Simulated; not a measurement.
Ne2+, 8 electrons, occupied as [He] 2s2 2p4. All-electron calculation, non-relativistic Kohn-Sham, BLYP, spin-polarised, spherical densities, point nucleus; open shells are filled with parallel spins first. Program: a radial shooting solver on a logarithmic mesh with Libxc functionals.

Unscreened Slater integrals over Kohn-Sham orbitals (hartree). They are taken over the spin-up orbitals.

F0(2p,2p): 1.1492
F2(2p,2p): 0.52521
F0(2p,2s): 1.1181
G1(2p,2s): 0.67393
F0(2p,1s): 1.6288
G1(2p,1s): 0.20346
F0(2s,2s): 1.0998
F0(2s,1s): 1.5572
G0(2s,1s): 0.12213
F0(1s,1s): 5.9510

Derived for the open shells (J is the average intra-shell exchange parameter used in DFT+U). 2p: J = F2/5 = 0.1050 hartree; in LS coupling 1D lies 6 F2/25 = 0.1260 hartree above 3P.

Run time: the calculation behind this took 0.1 s of wall time on one thread (processor not recorded).
